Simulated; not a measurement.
System: CsBr, charge 0, multiplicity 1. 
Coordinates optimised at B3LYP-D3(BJ)/def2-TZVP:
```
Cs
Br 1 3.1374
```
Charge 0, spin multiplicity 1.

Wanted: vertical triplet-singlet gap (E(triplet) - E(singlet); each state is the SCF solution reached for its spin), in kcal/mol. Conventions: valence correlation only, UHF/UKS for unpaired electrons, spin-orbit terms neglected. The frozen core is the preceding noble-gas configuration, with the filled d and f shells of earlier blocks. The outer core of K, Ca and their heavier congeners is not correlated, a term that matters for these elements. Past Kr the def2 sets carry scalar-relativistic core potentials. CBS(X,Y): correlation extrapolated as X^-3; Hartree-Fock from the larger set. The bracket is a focal-point correction in the basis named.

| level | program | vertical triplet-singlet gap (kcal/mol) |
|---|---|---|
| HF/def2-SVPD | unnamed code | 86.9 |
| HF/def2-QZVPPD | unnamed code | 85.9 |
| SVWN5/def2-TZVPD | unnamed code | 104.6 |
| PBE/def2-TZVPD | unnamed code | ? |
| r2SCAN/def2-TZVPD | unnamed code | 105.1 |
| PBE0/def2-TZVPD | unnamed code | 101.7 |
| wB97M-V/def2-TZVPD | unnamed code | ? |
| wB97X-V/def2-TZVPD | unnamed code | ? |
| B2PLYP/def2-TZVPD | unnamed code | 103.2 |
| MP2/def2-SVPD | unnamed code | 105.2 |
| MP2/def2-TZVPPD | unnamed code | 106.9 |
| RI-MP2/def2-TZVPPD | unnamed code | 106.9 |
| SCS-MP2/def2-TZVPPD | unnamed code | ? |
| CCSD/def2-SVPD | unnamed code | ? |
| CCSD/def2-TZVPPD | unnamed code | 103.6 |
| CCSD/CBS(def2-TZVPPD,def2-QZVPPD) | unnamed code | 108.5 |
| CCSD(T)/def2-TZVPPD | unnamed code | 104.8 |
| CCSD(T)/def2-QZVPPD | unnamed code | 108.0 |
| RI-MP2/CBS(def2-TZVPPD,def2-QZVPPD)+[CCSD(T)-MP2]/def2-SVPD | unnamed code | 109.2 |
| RI-MP2/CBS(def2-TZVPPD,def2-QZVPPD)+[CCSD(T)-MP2]/def2-QZVPPD | unnamed code | 109.9 |

Some entries are withheld; supply them.


- PBE/def2-TZVPD, vertical triplet-singlet gap (kcal/mol): 101.0
- wB97M-V/def2-TZVPD, vertical triplet-singlet gap (kcal/mol): 104.2
- wB97X-V/def2-TZVPD, vertical triplet-singlet gap (kcal/mol): 106.1
- SCS-MP2/def2-TZVPPD, vertical triplet-singlet gap (kcal/mol): 105.5
- CCSD/def2-SVPD, vertical triplet-singlet gap (kcal/mol): 102.0
